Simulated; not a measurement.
Dispersion coefficients C6 (hartree bohr^6) between ground-configuration atoms and ions, from the Casimir-Polder integral (3/pi) of alpha_A(iw) alpha_B(iw). Calculated with a radial shooting solver on a logarithmic mesh with Libxc functionals: scalar-relativistic Kohn-Sham, LB94 model potential, spin-unpolarised, spherical densities, finite nucleus; Fermi nuclear charge, rms radius of each element as measured or else 0.836 A^(1/3) + 0.57 fm. Response by self-consistent Sternheimer equations with the Hartree and adiabatic LDA kernel, the relativistic mass of each level held fixed and spin-orbit coupling left out. For heavy and open-shell atoms this level of theory can miss by tens of per cent.

C6,Bh,Lu,He,Sc3+,Tc2+,Bh+
Bh,538.9,,,,,
Lu,715.8,1047,,,,
He,26.13,30.90,1.468,,,
Sc3+,48.03,54.26,2.873,5.894,,
Tc2+,151.7,183.4,8.321,16.23,47.44,
Bh+,393.9,504.8,19.95,37.44,115.1,291.8

Static polarisabilities (bohr^3): Bh ([Rn] 5f14 6d5 7s2) 44.13, Lu ([Xe] 4f14 5d1 6s2) 87.48, He ([He]) 1.390, Sc3+ ([Ar]) 2.204, Tc2+ ([Kr] 4d5) 8.815, Bh+ ([Rn] 5f14 6d4 7s2) 27.96. The combination rule 2 Ca Cb / ((alpha_b/alpha_a) Ca + (alpha_a/alpha_b) Cb) gives 148.1 for Bh-Tc2+, against 151.7 from the integral.

Run times: 6 timed runs behind this took 0.08 to 4.8 s of wall time each (median 0.79 s), on one thread (processor not recorded).
